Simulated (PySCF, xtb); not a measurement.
C5H6N, SMILES c1cc[nH+]cc1, charge +1.

Harmonic wavenumbers (cm⁻¹) from xtb with GFN2-xTB at its own minimum, in rising order: 341, 360, 578, 599, 655, 715, 841, 878, 918, 934, 952, 972, 1067, 1079, 1082, 1158, 1185, 1230, 1273, 1335, 1416, 1448, 1562, 1571, 3094, 3095, 3102, 3116, 3119, 3319.

### Question
What does PBE0-D3(BJ)/def2-SVP run with PySCF 2.14.0 give at its own minimum? (The exact figures need the calculation; the answer reports its results.)

### Answer
394, 407, 620, 645, 684, 753, 868, 886, 1004, 1017, 1034, 1054, 1058, 1087, 1092, 1183, 1218, 1300, 1385, 1428, 1522, 1580, 1686, 1708, 3236, 3252, 3253, 3262, 3264, 3582. Paired by order, the mean absolute difference is 83 cm⁻¹ and the zero-point energies are 61.5 and 65.0 kcal/mol.
